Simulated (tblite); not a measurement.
**Question.** What does the GFN2-xTB structure of `[SiH3][SiH2]N[CH]C1CC1` [radical] look like in three dimensions? (Doublet state.)

**Answer.** 
Z-matrix in Å and degrees, rows numbered from 1:
```
Si
Si  1  2.2970
N   2  1.7319  1  106.01
C   3  1.3703  2  126.33  1   179.91
C   4  1.4456  3  122.45  2  -179.86
C   5  1.5182  4  121.00  3   145.03
C   6  1.4940  5   60.52  4   109.69
H   1  1.4676  2  114.26  3   -59.89
H   1  1.4633  2  109.71  3  -179.41
H   1  1.4680  2  114.18  3    61.24
H   2  1.4779  1  115.58  3   119.51
H   2  1.4779  1  115.19  3  -119.61
H   3  1.0090  2  120.67  1     0.17
H   4  1.0732  3  116.38  2     0.47
H   5  1.0856  4  113.79  3     0.00
H   6  1.0792  5  118.09  7   108.62
H   6  1.0790  5  117.53  7  -108.33
H   7  1.0790  5  117.40  6   108.29
H   7  1.0794  5  118.16  6  -108.68
```

The 3-membered ring C5–C6–C7 has internal angles of 59.0° to 60.5°. The C–C distances run from 1.446 Å (C4–C5, drawn single) to 1.518 Å (C5–C6, drawn single), a spread of 0.072 Å. Si2 (silicon bonded to N, Si and 2 H) is distorted tetrahedral (angles from 103.6° to 115.6°). Si1 (silicon bonded to Si and 3 H) is distorted tetrahedral (angles from 105.2° to 114.3°).

Structure optimised with GFN2-xTB, isolated species. This method treats the open shell by occupation alone, without spin polarisation.

Point group: Cs (every atom within 0.08 Å of its image). Its lowest GFN2-xTB frequency is 10i cm⁻¹, too small to tell a flat minimum from a shallow saddle. Torsions: Si1–Si2–N3–C4 180°, Si2–N3–C4–C5 180°, N3–C4–C5–C6 145°.

Time: 1.6 s of wall time. Hardware: one thread, Arm Neoverse V1 (aarch64), no GPU, shared host. This is the geometry optimisation.

One conformer stands for the species.

All values are computed, not measured.
